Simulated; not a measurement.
Pa53+, configuration [Ar] 3d10 4s1.75 4p6 4d2 5s0.25 (fractional occupations, a model configuration). Method: Dirac Kohn-Sham, BLYP, spin-unpolarised, spherical densities, point nucleus; open shells fill j = l - 1/2 first; computed with a radial shooting solver on a logarithmic mesh with Libxc functionals.

Normalised radial functions P(r) = r R(r) (large component), r in bohr:

| r | 4s1/2 |
|---|---|
| 0.001037 | 0.3248 |
| 0.001329 | 0.3778 |
| 0.001717 | 0.4370 |
| 0.002218 | 0.4981 |
| 0.002842 | 0.5548 |
| 0.003672 | 0.6039 |
| 0.004705 | 0.6322 |
| 0.006078 | 0.6269 |
| 0.007788 | 0.5709 |
| 0.01006 | 0.4411 |
| 0.01289 | 0.2307 |
| 0.01665 | -0.0743 |
| 0.02151 | -0.4375 |
| 0.02757 | -0.7685 |
| 0.03561 | -0.9557 |
| 0.04563 | -0.8355 |
| 0.05895 | -0.3051 |
| 0.07554 | 0.5015 |
| 0.09758 | 1.2349 |
| 0.125 | 1.2951 |
| 0.1615 | 0.3683 |
| 0.2086 | -1.1301 |
| 0.2674 | -2.1236 |
| 0.3454 | -1.9838 |
| 0.4426 | -1.1089 |
| 0.5717 | -0.3475 |
| 0.7326 | -0.0595 |
| 0.9464 | -0.0043 |
| 1.213 | -0.0001 |
| 1.567 | 0.0000 |

4s1/2: eigenvalue -3745.5 eV, 3 radial nodes at r = 0.0157, 0.0651, 0.173 bohr, <r> = 0.298 bohr, 90 % of the charge inside 0.422 bohr.

The calculation behind this took 0.18 s of wall time on one thread (processor not recorded).
